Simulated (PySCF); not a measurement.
Compound: C4H11N2OSi (doublet state).
Cartesian coordinates in Å at the GFN2-xTB level; atoms count from 1:
```
atom  x, y, z in Å
C1    -2.0504    1.0920   -0.0459
N2    -1.6968   -0.2217   -0.2208
C3    -2.7962   -1.1484   -0.3037
Si4   -0.1057   -0.7603   -0.6646
N5     0.9504    0.3191    0.2190
C6     2.2581    0.0354    0.0698
C7     3.2351    0.8961    0.8318
O8     2.5806   -0.8880   -0.6521
H9    -1.3193    1.8531   -0.2210
H10   -3.0877    1.3474    0.0307
H11   -3.5148   -0.9534    0.4942
H12   -3.3140   -1.0563   -1.2632
H13   -2.4299   -2.1667   -0.2102
H14    0.0153   -2.1221   -0.1636
H15    0.1904   -0.5965   -2.0911
H16    0.6633    1.0648    0.8312
H17    4.2520    0.6274    0.5612
H18    3.0641    1.9473    0.6088
H19    3.0958    0.7400    1.9000
```

The hyperfine couplings belong to this conformer and change with its torsions.

As a line formula: `[CH2]N(C)[SiH2]NC(C)=O` [radical].

Method used: PySCF, UKS B3LYP, pcH-1 on C H N O Si, non-relativistic, mean-field spin-orbit, GIAO. One conformer (not necessarily the lowest) at the GFN2-xTB geometry, without solvent, vibrations or thermal averaging. The geometry wasn't refined by DFT: couplings that depend on bond lengths, twists or pyramidal angles can differ widely from those at the functional's own minimum. The SCF solution wasn't tested for stability.

Task: The isotropic 13C couplings are +81.5, -8.3, -0.5 MHz. Assign them to C1; C3; C6.

Result: 
| site | a_iso (MHz) | ρ(0) (bohr⁻³) | position | distance from C1 (Å) | spin population | largest \|T\| (MHz) |
| --- | --- | --- | --- | --- | --- | --- |
| C1 | +81.5 | +0.0725 | largest spin population | 0.00 | +0.86 | 130.0 |
| C3 | -8.3 | -0.0074 | 2 bonds from C1 | 2.38 | -0.02 | 2.5 |
| C6 | -0.5 | -0.0005 | 4 bonds from C1 | 4.44 | 0.00 | 0.4 |

ρ(0) is the spin density at the nucleus and T the dipolar tensor; a_iso includes a spin–orbit part; entries for several nuclei are means. The Mulliken spin populations are largest on C1 (+0.86) and N2 (+0.16). The angles at C1 add up to 358.4°, so it is nearly planar; its axial dipolar tensor and the negative couplings of its protons fit spin in a p orbital normal to that plane.

Means are taken over nuclei equivalent by connectivity, which assumes that they swap fast. H9 and H10 aren't averaged: C1 is flat or nearly so (angle sum 358°), and its turn about the short C1–N2 bond (1.37 Å) is taken as slow. The three 1H nuclei of mean +15.6 MHz run from -1.2 to 26.8 MHz in the frozen geometry. The 1H value of +10.3 MHz is a mean of couplings from -3.0 to 23.7 MHz in this one geometry, not an average over conformers.

Timing: the PySCF run behind this (19 atoms in its input) needed 3.1 min (wall time) on one thread of Arm Neoverse N1, with a peak memory of 1.1 GiB. The host was shared with other jobs, which can slow a run.
